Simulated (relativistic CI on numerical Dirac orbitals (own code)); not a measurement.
## Bk XXVII: computed level list

Method of calculation: Dirac-Coulomb-Breit CI, orbitals from a KLI potential per configuration, model QED (radiative potential, 1s self-energy scaled to tabulated hydrogen-like ionisation energies), unscaled Slater integrals (own radial code, finite nucleus).

Configurations in the expansion (outside the closed core [Kr] 4d10 4f14): 5s2 5p6 5d3, 5s2 5p6 5d2 5f, 5s2 5p5 5d4, 5s2 5p6 5d2 6s, 5s2 5p6 5d2 5g, 5s 5p6 5d4, 5s2 5p5 5d3 5f, 5s2 5p6 5d2 6p, 5s2 5p6 5d 5f 6s, 5s2 5p5 5d3 5g, 5s 5p6 5d3 5f, 5s2 5p6 5d 6s 6p, 5s2 5p6 5d2 6d, 5s2 5p5 5d3 6s, 5s2 5p6 5d 5f 5g, 5s 5p6 5d3 5g, 5s2 5p6 5d2 6f, 5s2 5p6 5d2 7s, 5s2 5p6 5d 5g 6p, 5s2 5p6 5d2 7p, 5s2 5p6 5d2 6g, 5s2 5p6 5d2 7d, 5s2 5p5 5d3 6d, 5s2 5p6 5d 5f2, 5s2 5p6 5f3, 5s2 5p6 5f2 6s, 5s2 5p6 5f2 5g, 5s2 5p5 5d 5f3, 5s2 5p6 5d 6s2, 5s2 5p6 5f 6s2, 5s2 5p6 5g 6s2, 5s2 5p5 5d 5f 6s2, 5s2 5p6 5d 6p2, 5s2 5p6 5f 6p2, 5s2 5p6 6s 6p2, 5s2 5p6 5g 6p2, 5s2 5p5 5d 5f 6p2. Double excitations out of closed p, d and f shells are left out; levels of such configurations are missing from the list, as are those of other unlisted configurations, and high levels can miss mixing partners. These lack a partner that the ground configuration has and come out too high: 5s2 5p6 5d2 6p, 5s2 5p5 5d3 5g, 5s 5p6 5d3 5f, 5s2 5p6 5d2 6d, 5s2 5p5 5d3 6s.

The lowest level is 5s2 5p6 5d3 4F_3/2, with 47 % of that term; Hund's rules for 5s2 5p6 5d3 give 4F with J = 3/2, in agreement.

```tsv
No.	Configuration	Term	J	E (eV)	%	Next component (%)	Landé g	Lifetime (s)
1	5s2 5p6 5d3	4F	3/2	0.000	47	37 2D	0.710	
2	5s2 5p6 5d3	4F	5/2	13.072	82	15 2D	1.057	3.49e-05
3	5s2 5p6 5d3	4P	3/2	14.593	39	31 4F	1.194	4.36e-05
4	5s2 5p6 5d3	2G	7/2	15.713	48	34 4F	1.050	6.04e-03
5	5s2 5p6 5d3	2H	9/2	15.822	45	41 2G	1.044	2.12e+02
6	5s2 5p6 5d3	4P	1/2	15.978	58	41 2P	1.842	1.14e-04
7	5s2 5p6 5d3	2D	5/2	21.663	40	37 4P	1.269	2.52e-04
8	5s2 5p6 5d3	4F	7/2	28.614	64	32 2G	1.119	1.83e-05
9	5s2 5p6 5d3	4F	9/2	29.816	51	41 2H	1.140	3.16e-05
10	5s2 5p6 5d3	4P	3/2	31.020	40	38 2D	1.128	1.52e-05
11	5s2 5p6 5d3	2P	1/2	31.749	58	41 4P	1.490	2.33e-05
12	5s2 5p6 5d3	4P	5/2	32.053	38	36 2D	1.283	2.98e-05
13	5s2 5p6 5d3	2H	11/2	32.273	99	1 5s2 5p5 5d3 5f 2H	1.089	7.62e-05
14	5s2 5p6 5d3	2D	5/2	34.218	46	40 2F	1.097	4.79e-05
15	5s2 5p6 5d3	2F	7/2	34.478	79	19 2G	1.094	5.86e-05
16	5s2 5p6 5d3	2D	3/2	39.711	76	18 2P	0.900	2.52e-05
17	5s2 5p6 5d3	2G	9/2	45.311	50	36 4F	1.163	1.51e-05
18	5s2 5p6 5d3	2D	3/2	48.779	46	38 2P	1.123	1.41e-05
19	5s2 5p6 5d3	2D	5/2	51.748	61	21 2F	1.170	1.09e-05
20	5s2 5p5 5d4	4P°	3/2	116.833	21	18 4D°	1.487	2.83e-10
21	5s2 5p5 5d4	6D°	5/2	127.598	31	23 4D°	1.518	2.58e-10
22	5s2 5p5 5d4	6D°	7/2	130.115	24	22 4D°	1.337	2.52e-10
23	5s2 5p5 5d4	4P°	1/2	130.271	28	25 6D°	1.837	9.91e-11
24	5s2 5p5 5d4	4F°	9/2	130.562	30	20 4G°	1.247	3.59e-10
25	5s2 5p5 5d4	2D°	3/2	130.988	26	23 4F°	1.273	2.52e-10
26	5s2 5p5 5d4	4G°	11/2	132.582	34	24 2H°	1.178	4.57e-10
27	5s2 5p5 5d4	2G°	7/2	132.734	24	20 2F°	1.068	2.36e-10
28	5s2 5p5 5d4	4F°	5/2	134.239	27	19 2F°	1.053	1.69e-10
29	5s2 5p5 5d4	4D°	3/2	134.667	23	19 4P°	1.457	2.44e-10
30	5s2 5p5 5d4	4D°	5/2	136.038	26	18 4F°	1.268	1.16e-10
31	5s2 5p5 5d4	2G°	9/2	137.317	28	21 4F°	1.145	5.60e-10
32	5s2 5p5 5d4	4F°	7/2	137.927	27	19 2F°	1.162	3.14e-10
33	5s2 5p5 5d4	4G°	5/2	139.545	36	26 2F°	0.808	7.33e-12
34	5s2 5p5 5d4	6D°	7/2	142.362	28	18 2F°	1.338	1.52e-10
35	5s2 5p5 5d4	6D°	9/2	142.441	33	15 4H°	1.263	4.50e-10
36	5s2 5p5 5d4	4D°	1/2	142.742	31	23 2P°	0.824	3.01e-12
37	5s2 5p5 5d4	2D°	3/2	143.026	30	25 4F°	0.812	5.35e-12
38	5s2 5p5 5d4	6D°	3/2	143.646	22	17 4F°	1.479	8.02e-11
39	5s2 5p5 5d4	4D°	1/2	143.954	33	29 4P°	1.416	2.44e-10
40	5s2 5p5 5d4	4G°	11/2	144.421	28	25 4H°	1.205	3.90e-10
41	5s2 5p5 5d4	4F°	5/2	145.369	27	17 6P°	1.273	2.01e-10
42	5s2 5p5 5d4	4D°	7/2	145.544	32	18 4F°	1.150	7.58e-11
43	5s2 5p5 5d4	4H°	13/2	146.153	47	44 4I°	1.160	2.43e-10
44	5s2 5p5 5d4	4D°	5/2	146.354	38	15 4P°	1.307	5.05e-11
45	5s2 5p5 5d4	4F°	7/2	146.673	26	26 4G°	1.173	1.32e-10
```

Energies count from the lowest computed level; ° marks odd parity; lifetimes are radiative, by E1, M1, E2, M2, E3 decay to levels of this space only.

The mean weight of the leading LS term, summed over parents, in these 45 levels is 41 %, and that of the leading jj configuration (from the same eigenvectors) 92 %, so jj coupling describes them better and the LS labels are nominal.

At this charge energies of transitions that change n are usually good to better than 1 %, and those within a shell (Δn = 0) to a few per cent. Terms inside the open d or f shell come out 10 to 20 % too wide with unscaled integrals.

LS names give the leading component of a level, which can be under half, so a name can repeat, a term be missing and a line seem to break the LS rules.

Run time: the calculation behind this needed 15 s (wall time) on one thread of Intel Xeon Platinum 8488C (Sapphire Rapids). The host was shared with other jobs.
